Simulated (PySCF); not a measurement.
**How methods differ on the ionisation energy of Po**

Po [Xe] 4f14 5d10 6s2 6p4 (3P) → Po⁺ [Xe] 4f14 5d10 6s2 6p3 (4S), as a difference of total energies. Calculation: PySCF 2.14, in aug-cc-pwCVTZ-PP with ECP60MDF; a scalar-relativistic core potential. Correlated levels: valence: 5s2 5p6 5d10 frozen; valence and next inner shell: nothing frozen outside the core potential. The calculations carry no spin-orbit coupling.

| method | ionisation energy (eV) | difference from reference (eV) |
| --- | --- | --- |
| UHF | 7.270 | -1.148 |
| LDA | 8.615 | +0.197 |
| PBE | 8.314 | -0.104 |
| PBE0 | 8.292 | -0.126 |
| r2SCAN | 8.260 | -0.158 |
| TPSS | 8.286 | -0.132 |
| PW91 | 8.378 | -0.040 |
| BHandHLYP | 8.325 | -0.093 |
| M06-L | 8.326 | -0.092 |
| MP2 (valence) | 7.922 | -0.496 |
| SCS-MP2 (valence) | 7.985 | -0.433 |
| MP2 (valence and next inner shell) | 8.077 | -0.341 |
| SCS-MP2 (valence and next inner shell) | 8.079 | -0.339 |

Reference: 8.418 eV (measured; NIST Atomic Spectra Database, ionization energies).

Spin-orbit coupling is strong in these open shells (close to jj coupling). The scalar numbers leave it out and a first-order estimate fails, so it can dominate the gap to the real levels.

Errors of the correlated levels include the incompleteness of this basis and the frozen core.
